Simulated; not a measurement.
`BC1CC1` + silanol → `BO[SiH3]` + `C1CC1` at 400 K and 1 bar (ligand exchange at a B–C bond).

Computed with an electronic-structure code on PBE0-D4/def2-TZVP structures; ΔE is electronic, products minus reactants. CBS: MP2 limit from def2 TZ/QZ plus the TZ coupled-cluster correction, frozen cores.

```csv
species,CCSD(T)/CBS energy (Eh),H − E (kJ/mol),S (J/(mol·K))
`BC1CC1`,-143.11681,267.1,315.0
`O[SiH3]`,-366.69042,120.0,276.4
`BO[SiH3]`,-392.11480,157.5,316.6
`C1CC1`,-117.73368,232.0,255.6
```

H − E and S are ideal-gas, rigid-rotor, harmonic terms from PBE0-D4/def2-TZVP. 1 Eh = 2625.50 kJ/mol, R = 8.31446 J/(mol·K).

By hand: ΔE, ΔH, ΔS and ΔG.

ΔE = (-392.11480) + (-117.73368) − (-143.11681) − (-366.69042) = -0.04125 Eh = -108.3 kJ/mol. Δ(H − E) = 157.5 + 232.0 − 267.1 − 120.0 = 2.4, so ΔH = -105.9 kJ/mol. ΔS = 316.6 + 255.6 − 315.0 − 276.4 = -19.2 J/(mol·K). ΔG = -105.9 − 400 × (-19.2)/1000 = -98.2 kJ/mol.

By hand: the equilibrium constant, and the temperature at which ΔG would vanish if ΔH and ΔS stayed fixed.

log₁₀ K = −ΔG/(RT ln 10) = 12.8. ΔG = 0 at ΔH/ΔS = 5516 K, far beyond where these terms or the molecules hold.

ΔH outweighs TΔS. A doubt of 5 kJ/mol in ΔE shifts log₁₀ K by 0.7 here. These are equilibria of isolated gas molecules and say nothing of rates. Largest T1 diagnostic: 0.013 (customary marks: 0.02 for closed shells, 0.045 for open ones).

Wall times of runs on species here (6 to 11 atoms): PBE0-D4/def2-TZVP relaxation (4 runs), 6 to 23 s each; PBE0-D4/def2-TZVP vibrational analysis (4 runs), 22 s to 2.6 min each. They ran on 2 to 4 threads of Arm Neoverse V1 or Arm Neoverse V2 (where recorded). Some hosts were shared, so the times are rough. The program was a development build.
